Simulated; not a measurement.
Two isomers of C2H7AsSi: A = `C1[SiH2]C[AsH]1`, B = `[SiH3]C1C[AsH]1`.

Calculated with an electronic-structure code (gas phase, PBE0-D4/def2-TZVP geometries, no zero-point term in ΔE). CCSD(T)/CBS adds triple-zeta CCSD(T) − MP2 to the extrapolated MP2 energy (def2 sets, frozen cores). DFT in def2-TZVPP. B3LYP here is the variant with VWN-RPA as its local correlation; programs differ in this. For As outer-core shells are correlated without core-valence functions, which leaves a few kJ/mol of doubt a bond. Scalar relativity is left out up to krypton.

Question: Which is lower in electronic energy at CCSD(T)/CBS, and by how much? (Best estimate.)

Answer: Computed: A, by 58.4 kJ/mol.

Question: Give E(B) − E(A) in kJ/mol with B3LYP-D4, PBE0-D4, CCSD/def2-TZVPP, r2SCAN-D4, CCSD(T)/def2-TZVPP, B2PLYP, PBE-D4. (Best estimate.)

Answer: The calculation gave: B3LYP-D4 57.9, PBE0-D4 65.2, CCSD/def2-TZVPP 62.1, r2SCAN-D4 61.0, CCSD(T)/def2-TZVPP 60.5, B2PLYP 56.9, PBE-D4 60.2. None reverses the order clearly.

Largest T1 diagnostic: 0.011.

From PBE to PBE0 (25 % exact exchange), in def2-TZVPP and without D4, E(B) − E(A) moves by +5.4 kJ/mol.

Wall-clock times of runs on species here (11 atoms): PBE-D4/def2-TZVPP single point (2 runs), 3.1 to 3.3 s each; CCSD(T)/def2-TZVPP single point (2 runs), 3.2 to 3.6 min each. They ran on 4 threads of Arm Neoverse V1. The hosts were shared with other jobs. The program was a development build.
